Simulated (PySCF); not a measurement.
# Ionisation energy of Po⁷¹⁺ by level of theory

Po⁷¹⁺ [Ne] 3s2 3p1 (2P) → Po⁷²⁺ [Ne] 3s2 (1S), as a difference of total energies. Calculation: PySCF 2.14, in an uncontracted even-tempered set (17 s from 22 bohr⁻², ratio 2.5; 12 p from 29 bohr⁻², ratio 2.5; 4 d from 110 bohr⁻², ratio 2.7; 4 f from 160 bohr⁻², ratio 2.7); scalar relativity by spin-free X2C-1e. Correlated levels: outer shells: 1s2 frozen; virtual orbitals above 40 to 60 times the deepest correlated orbital energy dropped. The calculations carry no spin-orbit coupling.

| method | ionisation energy (eV) |
| --- | --- |
| UHF | 8753.5 |
| LDA | 8754.8 |
| PBE | 8757.2 |
| PBE0 | 8756.6 |
| r2SCAN | 8756.5 |
| BHandHLYP | 8756.8 |
| PW91 | 8758.5 |
| MP2 (outer shells) | 8754.3 |
| SCS-MP2 (outer shells) | 8754.2 |

A first-order spin-orbit estimate (lowest level to lowest level, LS coupling) adds 404.2 eV.

Breit and QED terms and the two-electron picture change are absent.

First order in ζ underestimates the shift of j = l − 1/2 levels at high Z.

For comparison: 9220 ± 60 eV (theoretical estimate listed by NIST; NIST Atomic Spectra Database, ionization energies).
